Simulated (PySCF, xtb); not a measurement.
C3H8BFO, SMILES COB(C)CF.

GFN2-xTB in xtb at its own geometry gives an orbital gap of 5.62 eV and a dipole moment of 3.69 D.

Geometry: PBE0-D3(BJ)/def2-SVP. The geometry has at least one imaginary mode, so it is a saddle point at that level. This is a generated structure with no PubChem entry under its InChIKey; it may be hypothetical. The values are those of a single conformer.

### Question
What does PBE/def2-TZVP in PySCF give? (The exact figures need the calculation; the answer reports its results.)

### Answer
gap 5.83 eV (levels -6.57 and -0.74 eV), dipole 2.57 D.
